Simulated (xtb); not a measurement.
The aim was a calculation of C5H5In, singlet, at a GFN2-xTB geometry (such geometries of metal compounds can be far from the true shape), atoms displaced at random by about 0.06 Å a coordinate with xtb with GFN2-xTB.

Input for xtb:
```
$ xtb mol.xyz --gfn 2 --chrg 0 --uhf 0 --ohess --iterations 3 --json

# file mol.xyz
11

In     0.66308723     0.04361641    -0.60213369
C     -0.47935060    -1.16234561     1.42545708
C     -1.41584458    -1.03627493     0.32019250
C     -1.75660399     0.40366415     0.24645536
C     -0.91627326     1.14354145     1.15945126
C     -0.17558458     0.07907472     1.87252066
H      0.00169434    -1.95820977     1.76296469
H     -1.99674652    -1.86071901    -0.15807651
H     -2.51068467     0.84444802    -0.32747232
H     -0.95695425     2.17358285     1.29236196
H      0.49690480     0.42226756     2.62375894
```

What the program printed (banner, timings and long lists left out):

```
          :  Broyden damping             0.4000000          :
          :  net charge                          0          :
          :  unpaired electrons                  0          :
          ...................................................

 iter      E             dE          RMSdq      gap      omega  full diag
   1    -14.6736422 -0.146736E+02  0.479E+00    4.54       0.0  T
   2    -14.6947299 -0.210876E-01  0.296E+00    4.80       1.0  T
   3    -14.6966797 -0.194988E-02  0.156E+00    4.79       1.0  T

   *** convergence criteria cannot be satisfied within 3 iterations ***

         #    Occupation            Energy/Eh            Energy/eV
      -------------------------------------------------------------
         1        2.0000           -0.6147967             -16.7295
       ...           ...                  ...                  ...
         8        2.0000           -0.4404871             -11.9863
         9        2.0000           -0.4325104             -11.7692
        10        2.0000           -0.4311360             -11.7318
        11        2.0000           -0.4173514             -11.3567
        12        2.0000           -0.4162733             -11.3274
ERROR STOP

Error termination. Backtrace:
        13        2.0000           -0.3544504              -9.6451
        14        2.0000           -0.3444141              -9.3720 (HOMO)
        15                         -0.1683869              -4.5820 (LUMO)
        16                         -0.1576603              -4.2902
        17                         -0.1535332              -4.1779
        18                         -0.1450182              -3.9461
        19                         -0.0861892              -2.3453
       ...                                ...                  ...
        34                          0.7116100              19.3639
      -------------------------------------------------------------
                  HL-Gap            0.1760271 Eh            4.7899 eV
             Fermi-level           -0.2564005 Eh           -6.9770 eV

########################################################################
[ERROR] Program stopped due to fatal error
-3- Single point calculation terminated
-2- xtb_calculator_singlepoint: Electronic structure method terminated
-1- scf: Self consistent charge iterator did not converge
########################################################################

abnormal termination of xtb
```

**Question.** Why isn't this the intended calculation, and what should change?

**Answer.** --iterations 3 is too few SCF cycles. The run doesn't converge: `-1- scf: Self consistent charge iterator did not converge`. Mend: leave the default.
```diff
-$ xtb mol.xyz --gfn 2 --chrg 0 --uhf 0 --ohess --iterations 3 --json
+$ xtb mol.xyz --gfn 2 --chrg 0 --uhf 0 --ohess --json
```
The mended run converges, and --ohess relaxes the displaced geometry to a minimum with a total energy of -14.47998 Eh. (The E column of the SCF iterations is the electronic energy alone, without the repulsion term.)
